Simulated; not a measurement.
System: platinum atom, Pt, net charge 0, triplet state.

Quantity: singlet-triplet gap (E(singlet) - E(triplet); the singlet is one closed-shell determinant, which may describe it poorly; each state is the SCF solution reached for its spin; for the singlet the Hartree-Fock reference is unstable and T1 is 0.005), in kcal/mol. Correlated levels leave the core frozen; radicals and triplets are spin-unrestricted; no spin-orbit term is included. Frozen are the shells of the preceding noble gas and the d and f shells that filled before the atom's block. Past Kr the def2 sets carry scalar-relativistic core potentials. CBS marks a two-point X^-3 extrapolation of the correlation energy; Hartree-Fock from the larger set. The bracket is a focal-point correction in the basis named.

```json
[
 {"level": "B3LYP/def2-TZVPD", "program": "unnamed code", "singlet-triplet gap (kcal/mol)": "10.6"},
 {"level": "PBE0/def2-TZVPD", "program": "unnamed code", "singlet-triplet gap (kcal/mol)": "11.1"},
 {"level": "BHLYP/def2-TZVPD", "program": "unnamed code", "singlet-triplet gap (kcal/mol)": "11.6"},
 {"level": "CAM-B3LYP/def2-TZVPD", "program": "unnamed code", "singlet-triplet gap (kcal/mol)": "9.9"},
 {"level": "wB97M-V/def2-TZVPD", "program": "unnamed code", "singlet-triplet gap (kcal/mol)": "4.3"},
 {"level": "B2PLYP/def2-TZVPD", "program": "unnamed code", "singlet-triplet gap (kcal/mol)": "9.4"},
 {"level": "MP2/CBS(def2-TZVPPD,def2-QZVPPD)", "program": "unnamed code", "singlet-triplet gap (kcal/mol)": "3.6"},
 {"level": "RI-MP2/def2-QZVPPD", "program": "unnamed code", "singlet-triplet gap (kcal/mol)": "4.2"},
 {"level": "SCS-MP2/def2-TZVPPD", "program": "unnamed code", "singlet-triplet gap (kcal/mol)": "4.1"},
 {"level": "SCS-MP2/def2-QZVPPD", "program": "unnamed code", "singlet-triplet gap (kcal/mol)": "3.2"},
 {"level": "CCSD/CBS(def2-TZVPPD,def2-QZVPPD)", "program": "unnamed code", "singlet-triplet gap (kcal/mol)": "10.3"},
 {"level": "CCSD(T)/def2-QZVPPD", "program": "unnamed code", "singlet-triplet gap (kcal/mol)": "7.8"},
 {"level": "RI-MP2/CBS(def2-TZVPPD,def2-QZVPPD)+[CCSD(T)-MP2]/def2-TZVPPD", "program": "unnamed code", "singlet-triplet gap (kcal/mol)": "6.9"},
 {"level": "RI-MP2/CBS(def2-TZVPPD,def2-QZVPPD)+[CCSD(T)-MP2]/def2-QZVPPD", "program": "unnamed code", "singlet-triplet gap (kcal/mol)": "7.2"},
 {"level": "CCSD(T)/CBS(def2-TZVPPD,def2-QZVPPD)", "program": "unnamed code", "singlet-triplet gap (kcal/mol)": "7.5"}
]
```

The program is a code for electronic structure.
